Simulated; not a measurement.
`C=C[SiH2][SnH3]` + H₂S → `[SH][SnH3]` + `C=C[SiH3]`  (cleavage of the Sn–Si bond)

Isolated molecules relaxed with PBE0-D4/def2-TZVP; ΔE leaves out vibrations. CBS: MP2 limit from def2 TZ/QZ plus the TZ coupled-cluster correction, frozen cores. This one scheme is used for every species. Functionals use def2-TZVPP. Elements past krypton have def2 core potentials. For Sn outer-core shells are correlated without core-valence functions, which leaves a few kJ/mol of doubt a bond. One conformer a species, not always the lowest.

CCSD(T)/CBS gives -7.2 kcal/mol.

Problem. Another level gave -6.0 kcal/mol. Which?
A. B2PLYP/def2-TZVPP
B. PBE0-D4/def2-TZVPP
C. r2SCAN-D4/def2-TZVPP
D. HF/def2-TZVPP

Solution. B. PBE0-D4 -6.0, B2PLYP -8.1, r2SCAN-D4 -7.0, HF/def2-TZVPP -11.4 kcal/mol.

Largest T1 diagnostic among the species: 0.013.

The D4 term adds +1.0 kcal/mol with B3LYP and +0.6 kcal/mol with PBE0; it sums over pairs of atoms, weighted by their polarisabilities, and B3LYP, whose exchange is more repulsive, gets the larger term. In def2-TZVPP, CCSD(T) changes the Hartree–Fock value by +4.4 kcal/mol (the triples alone add +0.3 kcal/mol) and MP2 changes it by +3.8 kcal/mol.

B3LYP here is the variant with VWN-RPA as its local correlation; programs differ in this.

CCSD(T)/CBS has its own doubt, a few kJ/mol and more with outer-core shells, so smaller differences from it don't rank the levels.

Wall-clock times of runs on species here (3 to 12 atoms): PBE0-D4/def2-TZVPP single point (4 runs), 0.25 to 2.3 s each on 2 to 4 threads; PBE0-D4/def2-TZVP vibrational analysis (3 runs), 2.9 to 65 s each on 2 threads. The processor was Intel Xeon 6975P-C (where recorded). Some hosts were shared with other jobs. The program was a development build.
